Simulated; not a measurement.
H4BOSi, SMILES `O[B-][SiH3]` (charge -1, multiplicity 3).

Z-matrix (Å, degrees):
```
Si
H 1 1.4989
H 1 1.5284 2 102.81
H 1 1.5323 2 102.76 3 102.63
B 1 1.9521 2 110.24 3 -128.53
O 5 1.4174 1 133.99 2 179.62
H 6 0.9626 5 110.94 1 97.65
```
Charge -1, spin multiplicity 3.

Task: Give the CASSCF energy and the corrected energy for frozen-core SC-NEVPT2@CASSCF(2e,2o)/aug-cc-pVTZ // B3LYP-D3(BJ)/def2-TZVPD.

Result: 
```json
{
  "CASSCF energy": "-390.8033 Ha",
  "corrected_energy": "-391.2795 Ha"
}
```
